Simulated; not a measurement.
Coupled-cluster diagnostics for nido-2,3-C2B4H8 (SiH3 for H, site d on B) (C₂H₁₀B₄Si).

Geometry of the singlet (PBE-D4/def2-SVP):

```xyz
17

B     1.498    0.544    0.406
B    -0.713   -0.952    1.124
B     0.028    0.651    1.420
B    -0.113    0.069   -0.221
C     1.393   -0.843   -0.239
C     0.250   -1.618    0.135
Si   -1.138    0.813   -1.777
H     1.954   -1.116   -1.148
H     2.216    1.464    0.101
H    -1.836   -1.280    1.418
H    -0.448    1.616    1.963
H    -2.395    1.517   -1.333
H    -1.547   -0.292   -2.720
H    -0.325    1.799   -2.578
H    -0.050   -2.471   -0.495
H     1.344    0.544    1.735
H    -0.119   -0.444    2.209
```

Correlated methods freeze 11 core orbitals.

**Question.** Estimate the CCSD(T) correlation energy, the shares of MP2 and (T), T1 and the reference's ⟨S²⟩ for: charge 0, singlet, own geometry in def2-SVP; and the rough time on 4 threads of Arm Neoverse V1 on a shared host.

**Answer.** 
```tsv
state	basis	correlation (eV)	MP2 share (%)	(T) share (%)	T1	⟨S²⟩ (pure)	wall time
charge 0, singlet, own geometry	def2-SVP	-23.769	88.2	4.1	0.011	0.00 (0.00)	28 s
```
Customary marks for T1 are 0.02 (closed shells), 0.045 (open shells) and about 0.05 (3d metals). T1 stays under 0.02 throughout.
